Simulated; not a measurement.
Species: the nobelium ion No3+. Configuration: [Rn] 5f13 (the NIST ground configuration).

Method: Dirac Kohn-Sham, PBE, spin-unpolarised, spherical densities, finite nucleus; open shells fill j = l - 1/2 first; Fermi nuclear charge, rms radius 5.9 fm (estimated from 0.836 A^(1/3) + 0.57 fm); computed with a radial shooting solver on a logarithmic mesh with Libxc functionals.

Energy parts (eV):
total: -1000235.72
kinetic: 1306386.88
electron-nucleus: -2655437.04
Hartree: 364659.77
exchange-correlation: -15845.33

Orbitals (lengths in bohr, moments of r in powers of bohr; <r^-3> diverges for s and p1/2):
orbital  occ.  eigenvalue (eV)   <1/r>       <r^4>      <r^2>  <r^-3>  small-component weight
1s1/2       2        -149498.9   149.4   1.109e-07  0.0001930       -                1.63e-01
2s1/2       2        -29106.81   38.79  0.00001418   0.002789       -                3.92e-02
2p1/2       2        -28220.81   38.91   7.781e-06   0.001866       -                3.96e-02
2p3/2       4        -21734.83   25.71  0.00001798   0.003019   51760                3.18e-02
3s1/2       2        -7599.987   13.91   0.0005041    0.01816       -                1.37e-02
3p1/2       2        -7182.499   13.85   0.0004171    0.01609       -                1.37e-02
3p3/2       4        -5648.295   10.34   0.0007648    0.02209   13450                1.14e-02
3d3/2       4        -4992.219   10.24   0.0004708    0.01635    2418                1.13e-02
3d5/2       6        -4702.188   9.622   0.0005551    0.01792    1739                1.07e-02
4s1/2       2        -2066.888   5.964    0.009740    0.08251       -                5.16e-03
4p1/2       2        -1870.299   5.863    0.009625    0.08109       -                5.07e-03
4p3/2       4        -1450.128   4.663     0.01640     0.1064    3757                4.18e-03
4d3/2       4        -1140.566   4.491     0.01622     0.1031   648.4                3.96e-03
4d5/2       6        -1066.867   4.272     0.01863     0.1106   451.6                3.76e-03
4f5/2       6        -658.9586   4.038     0.01689    0.09899   118.3                3.42e-03
4f7/2       8        -638.2431   3.956     0.01803     0.1025   109.0                3.34e-03
5s1/2       2        -500.9355   2.717      0.1556     0.3339       -                1.82e-03
5p1/2       2        -418.4444   2.607      0.1776     0.3539       -                1.72e-03
5p3/2       4        -307.7704   2.144      0.3075     0.4650   982.2                1.37e-03
5d3/2       4        -187.1353   1.926      0.4633     0.5562   146.5                1.15e-03
5d5/2       6        -170.8625   1.836      0.5431     0.6013   99.83                1.07e-03
5f5/2       6         -37.6617   1.337       2.871      1.194   14.81                6.09e-04
5f7/2       7         -35.1985   1.296       3.337      1.276   13.19                5.78e-04
6s1/2       2         -93.4259   1.133       3.674      1.599       -                4.46e-04
6p1/2       2         -68.2726   1.012       5.686      1.959       -                3.63e-04
6p3/2       4         -50.6166  0.8162       11.69      2.801   145.2                2.50e-04

The highest occupied level is 5f7/2 at -35.198 eV. For comparison, the ionisation energy in NIST's Atomic Spectra Database is 41.5 eV (semi-empirical). In exact Kohn-Sham theory the highest level is minus the ionisation energy, but local and semilocal functionals leave it too shallow, through self-interaction and a potential that decays too fast; potentials with the right tail come closer. The electron density at the nucleus is 1.449e+07 e/bohr^3. The density falls to 0.001 e/bohr^3 at r = 3.27 bohr. Summed over all electrons, <r^2> = 47.08 bohr^2, which gives a Langevin (diamagnetic) susceptibility term of -37.3 x 10^-6 cm^3/mol.

Beside tabulated values, note that spin-unpolarised runs miss the spin-polarisation part of the exchange energy of open shells.

Cost: the run behind this needed 0.18 s of wall time on one thread (processor not recorded).
